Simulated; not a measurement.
Total energies of WCp(NO)2(CN) (C6H5N3O2W) from the program at LDA (SPW92)/def2-TZVP, gas phase (1 Eh = 27.2114 eV = 2625.5 kJ/mol). The reference geometry is relaxed at r2SCAN-D4/def2-SVP.

```
                state                       geometry  energy (Eh)
     charge 0 singlet                      reference   -609.12515
     charge 1 doublet                      reference   -608.81022
    charge -1 doublet                      reference   -609.19176
     charge 0 triplet  relaxed at r2SCAN-D4/def2-SVP   -609.07519
free W atom (quintet)                              –    -66.76965
free C atom (triplet)                              –    -37.46560
free H atom (doublet)                              –     -0.47838
free N atom (quartet)                              –    -54.13045
free O atom (triplet)                              –    -74.52292
```

In the def2 sets W takes a core potential; there is no spin–orbit coupling. Single mean-field runs in def2-TZVP are fitted with def2-universal-jkfit.

(1) Work out the vertical ionisation energy to the doublet.

(2) Work out the vertical electron affinity, to the doublet.

(3) Give the fundamental gap IE − EA, the Mulliken electronegativity (IE + EA)/2 and the hardness (IE − EA)/2.

(4) Which of the charge 0 states is lowest, and how far above it are the others?

(5) What is the binding energy per atom against free atoms?

(1) E(charge 1 doublet) − E(charge 0 singlet) = -608.81022 − (-609.12515) = 0.31493 Eh = 8.57 eV. For comparison, −ε of the highest occupied level is 6.08 eV at this level, 2.49 eV less.

(2) E(charge 0 singlet) − E(charge -1 doublet) = -609.12515 − (-609.19176) = 0.06661 Eh = 1.81 eV. The basis lacks diffuse functions, which makes affinities too small.

(3) From the values in Eh: IE − EA = 0.31493 − 0.06661 = 0.24832 Eh = 6.76 eV; (IE + EA)/2 = 5.19 eV; (IE − EA)/2 = 3.38 eV. The HOMO–LUMO gap of the same run is 1.57 eV, 5.19 eV smaller than the fundamental gap.

(4) The singlet. triplet: -609.07519 − (-609.12515) = 0.04996 Eh = 131.2 kJ/mol.

(5) Atoms: 1 × (-66.76965) + 6 × (-37.46560) + 5 × (-0.47838) + 3 × (-54.13045) + 2 × (-74.52292) = -605.39234 Eh. Binding: -605.39234 − (-609.12515) = 3.73281 Eh = 101.57 eV, or 5.97 eV for each of 17 atoms (no zero-point energy, no counterpoise term).

The restricted singlet is unstable towards broken spin symmetry in Hartree–Fock (as tested in another run); at LDA (SPW92)/def2-TZVP this wasn't settled. At LDA (SPW92)/def2-TZVP the gap within one spin of the charge 1 doublet nearly closes, so an electron or hole may be smeared out by delocalisation error. At LDA (SPW92)/def2-TZVP the highest occupied level of the charge -1 doublet lies above zero (up to 0.86 eV). By energy differences its removal costs 1.81 eV (vertical, to the charge 0 singlet, at LDA (SPW92)/def2-TZVP); self-interaction error and the lack of diffuse functions both raise the level.

Timing: 4 timed runs behind this (inputs of 17 atoms) took 2.2 to 3.2 s of wall time each, on one NVIDIA H100 GPU, with 2 threads of AMD EPYC 7R13. Launch command: `dft run in.yaml --threads 2 --pin off --events-out ev --progress --plain --max-ram 22528MiB --backend cuda --devices 0, --max-vram 18GiB`. The hosts and some GPUs were shared with other jobs. The program was a development build.
